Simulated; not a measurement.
`CC(C)(C)O[Si]O` + CH₃OH → `COC(C)(C)C` + `O[Si]O`  (substitution at a C–O bond)

Isolated molecules relaxed with PBE0-D4/def2-TZVP; ΔE leaves out vibrations. CBS: MP2 limit from def2 TZ/QZ plus the TZ coupled-cluster correction, frozen cores. This one scheme is used for every species. Each species was taken in one conformer, which may not be the lowest.

`CC(C)(C)O[Si]O`:

Cartesian coordinates in Å:
```
C 0.549 -1.078 -1.075
C 0.279 0.023 -0.061
C 1.110 -0.195 1.194
C 0.572 1.387 -0.666
O -1.090 0.039 0.348
Si -2.381 -0.902 -0.078
O -3.535 -0.191 0.859
H 1.601 -1.064 -1.368
H 0.324 -2.063 -0.658
H -0.056 -0.943 -1.975
H 0.889 0.579 1.931
H 2.176 -0.163 0.962
H 0.882 -1.167 1.637
H 0.347 2.176 0.054
H 1.623 1.466 -0.953
H -0.041 1.548 -1.556
H -3.248 0.549 1.405
```

CH₃OH:

```xyz
6

C     0.251    0.203   -0.151
O    -0.930   -0.082    0.562
H     0.337    1.288   -0.206
H     0.225   -0.189   -1.176
H     1.146   -0.185    0.350
H    -1.028   -1.035    0.621
```

`COC(C)(C)C`:

```xyz
18

C    -0.495   -0.498   -1.988
O     0.457   -0.680   -0.978
C     0.221   -0.028    0.270
C     0.194    1.487    0.100
C     1.411   -0.435    1.121
C    -1.072   -0.521    0.909
H    -0.139   -1.058   -2.854
H    -0.603    0.553   -2.283
H    -1.483   -0.886   -1.713
H     1.096    1.825   -0.415
H    -0.677    1.819   -0.469
H     0.152    1.974    1.076
H     2.339   -0.106    0.649
H     1.347    0.008    2.116
H     1.446   -1.522    1.222
H    -1.167   -0.120    1.921
H    -1.072   -1.611    0.970
H    -1.953   -0.203    0.348
```

`O[Si]O`:

Cartesian coordinates in Å:
```
O 0.194 -0.266 -1.443
Si -0.678 0.621 -0.372
O -0.009 0.068 1.046
H 0.854 -0.871 -1.086
H -0.361 0.448 1.855
```

```tsv
species	CCSD(T)/CBS(def2) energy (Eh)
`CC(C)(C)O[Si]O`	-597.73406
CH₃OH	-115.61712
`COC(C)(C)C`	-272.65819
`O[Si]O`	-440.69726
```

Q: Work out ΔE.

A: ΔE = (-272.65819) + (-440.69726) − (-597.73406) − (-115.61712) = -0.00427 Eh = -11.2 kJ/mol.

Largest T1 diagnostic among the species: 0.015.

Leaving LDA and LC-ωPBE aside and taking each functional with its dispersion term where it has one, the values, not all of them listed here, spread over 6.1 kJ/mol, from B97M-V to BLYP-D4. LDA lies −5.0 kJ/mol from PBE without D4. At CCSD(T), def2-SVP lies +3.6 kJ/mol from the extrapolated value and def2-TZVPP −0.9 kJ/mol.

Wall-clock times of runs on species here (5 to 18 atoms): CCSD(T)/def2-SVP single point (4 runs), 0.4 to 16 s each on 2 threads, plus one NVIDIA H100 GPU for 2 of the runs; BLYP-D4/def2-TZVPP single point (4 runs), 0.55 to 11 s each on 2 threads, plus one NVIDIA H100 GPU for 2 of the runs; LC-wPBE/def2-TZVPP single point (2 runs), 3.5 to 12 s each on one NVIDIA H100 GPU, with 2 threads; PBE0-D4/def2-TZVP vibrational analysis (2 runs), 16 to 29 s each on 2 threads. The processor was AMD EPYC 7R13 (where recorded). Some hosts and some GPUs were shared with other jobs. The program was a development build.
